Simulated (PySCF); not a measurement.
Pb(OMe)(SH), SMILES C[O][Pb][SH] (PBE0/def2-SVP optimised geometry):

```
8

Pb    -1.192    -1.185     0.000
O     -1.405     0.902     0.000
C     -0.418     1.880    -0.001
H     -0.506     2.527     0.893
H      0.615     1.478    -0.012
H     -0.520     2.538    -0.886
S      1.372    -1.185     0.000
H      1.405    -2.538    -0.004
```

Level of theory: PySCF with PBE0/def2-TZVP, def2 effective core potentials past Kr.

Problem. What are the frontier orbital energies and the dipole moment?

Solution. HOMO-2 -7.54 eV, HOMO-1 -7.39 eV, HOMO -7.07 eV, LUMO -2.34 eV, LUMO+1 -0.62 eV; dipole moment 2.99 D.

On the same geometry PBE/def2-TZVP, def2 effective core potentials past Kr (PySCF 2.14.0) gives HOMO-2 -6.29 eV, HOMO-1 -6.16 eV, HOMO -5.83 eV, LUMO -2.93 eV, LUMO+1 -1.28 eV; dipole moment 2.59 D.
